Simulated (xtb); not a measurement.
xtb input:

```bash
xtb mol.xyz --gfn 2 --ohess tight --chrg 0 --uhf 0
```
mol.xyz:
```
3

Si     0.03699547    -0.00566978     1.00187363
Br     0.93625532    -1.46289327    -0.46058069
Br    -0.94740375     1.46569694    -0.50764172
```

### Question
Predict the final energy.

### Answer
-9.94165 Eh (GFN2-xTB).
